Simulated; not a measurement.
Dispersion coefficients C6 (hartree bohr^6) between ground-configuration atoms and ions, from the Casimir-Polder integral (3/pi) of alpha_A(iw) alpha_B(iw). Method: scalar-relativistic Kohn-Sham, LDA (Slater exchange, Perdew-Wang correlation), spin-polarised, spherical densities, finite nucleus; open shells are filled with parallel spins first; Fermi nuclear charge, rms radius of each element as measured or else 0.836 A^(1/3) + 0.57 fm; computed with a radial shooting solver on a logarithmic mesh with Libxc functionals. Response by self-consistent Sternheimer equations with the Hartree and adiabatic LDA kernel, the relativistic mass of each level held fixed and spin-orbit coupling left out.

| C6 | Li | Be+ | B2+ | C3+ | N4+ | O5+ | F6+ | Ne7+ |
|---|---|---|---|---|---|---|---|---|
| Li | 1142 |  |  |  |  |  |  |  |
| Be+ | 233.1 | 55.63 |  |  |  |  |  |  |
| B2+ | 84.12 | 21.69 | 8.835 |  |  |  |  |  |
| C3+ | 39.47 | 10.66 | 4.471 | 2.307 |  |  |  |  |
| N4+ | 21.59 | 6.024 | 2.579 | 1.350 | 0.7984 |  |  |  |
| O5+ | 13.06 | 3.733 | 1.624 | 0.8598 | 0.5128 | 0.3316 |  |  |
| F6+ | 8.490 | 2.472 | 1.089 | 0.5820 | 0.3496 | 0.2273 | 0.1566 |  |
| Ne7+ | 5.819 | 1.720 | 0.7662 | 0.4125 | 0.2492 | 0.1629 | 0.1126 | 0.08131 |

Static polarisabilities (bohr^3): Li ([He] 2s1) 143.6, Be+ ([He] 2s1) 21.20, B2+ ([He] 2s1) 6.802, C3+ ([He] 2s1) 2.999, N4+ ([He] 2s1) 1.577, O5+ ([He] 2s1) 0.9282, F6+ ([He] 2s1) 0.5909, Ne7+ ([He] 2s1) 0.3985. The combination rule 2 Ca Cb / ((alpha_b/alpha_a) Ca + (alpha_a/alpha_b) Cb) gives 0.2272 for F6+-O5+, against 0.2273 from the integral.

Timing: 8 timed runs behind this needed 0.24 to 0.25 s of wall time each (median 0.25 s), on one thread (processor not recorded).
